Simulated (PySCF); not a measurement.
Input for PySCF:
```python
from pyscf import gto, scf
from pyscf.prop import polarizability

mol = gto.Mole()
mol.atom = '''
    F    -1.034387   -0.205690    0.027185
    C    -0.003952    0.589579    0.034005
    F     1.037022   -0.187362   -0.049854
'''
mol.basis = 'def2-svpd'
mol.charge = 0
mol.spin = 0
mol.verbose = 4
mol.build()

mf = scf.RHF(mol)
mf.kernel()
alpha = mf.Polarizability().polarizability()[2, 2]
print('alpha_zz =', alpha)
```

Problem. What does this run give for the polarisability along z, Mulliken (on the basis functions themselves) charges in atom order, HOMO-LUMO gap, dipole moment?

Solution. 
The polarisability along z is 13.5 bohr³. The Mulliken (on the basis functions themselves) charges in atom order is F1 -0.40, C2 0.80, F3 -0.40 and the HOMO-LUMO gap is 15.19 eV. The dipole moment is 0.37 D.
